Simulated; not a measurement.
Match the barriers

Saddle point of C₃H₈BN, singlet (CH₅B ([BH2][CH3]) + C₂H₃N (CC#N) → C₃H₈BN ([BH2][N][C]([CH3])[CH3]); bonds formed: C2–C6; dative contacts that become bonds: B1–N5; bonds broken: B1–C2), PBE0-D4/def2-TZVP structure:

B1  (-0.937, -0.854, 0.978)
C2  (-0.325, 0.859, 0.719)
H3  (-2.120, -0.728, 0.827)
H4  (-0.485, -1.118, 2.057)
N5  (-0.286, -1.722, -0.162)
C6  (0.174, -0.638, -0.432)
C7  (1.057, 0.014, -1.417)
H8  (-0.932, 1.111, 1.589)
H9  (-0.688, 1.466, -0.109)
H10  (0.705, 1.116, 0.962)
H11  (1.907, 0.493, -0.931)
H12  (0.515, 0.768, -1.990)
H13  (1.414, -0.766, -2.090)
(Å)

Computed with an electronic-structure code (basis: def2-TZVPP, with def2-QZVPP for the basis limit); correlated methods freeze the cores. Extrapolation: Hartree–Fock as exp(−7.88 √X), correlation as X^−2.97. Four methods, as single points on the PBE0-D4 structures, gave these electronic barriers from the start structure: 137.6, 147.4, 157.1, 198.3 kJ/mol.

Task: The methods were, in alphabetical order, CCSD(T), HF, PBE0-D4, SPW92. Which gave which? (Judge from chemistry; the calculation decides.)

Result: By the calculation: SPW92 137.6; PBE0-D4 147.4; CCSD(T) 157.1; HF 198.3 kJ/mol. For comparison, CCSD(T) at an estimated basis limit (MP2 extrapolated from triple and quadruple zeta, plus CCSD(T) − MP2 in triple zeta) gives 154.8 kJ/mol.

The T1 diagnostic stays at or below 0.015. The start structure is not quite a true minimum (one mode of 26i cm⁻¹).

Labels in which every atom is bracketed show which atoms are joined, not bond orders.

For scale, one of the runs: CCSD(T)/def2-TZVPP, 267 basis functions, launched by `dft run in.yaml --threads 4 --pin off --events-out ev --progress --plain --max-ram 9574MiB`. Hardware: 4 CPU threads of an Arm Neoverse V2, shared host. Wall time 2.3 min; peak host memory 7.1 GiB.
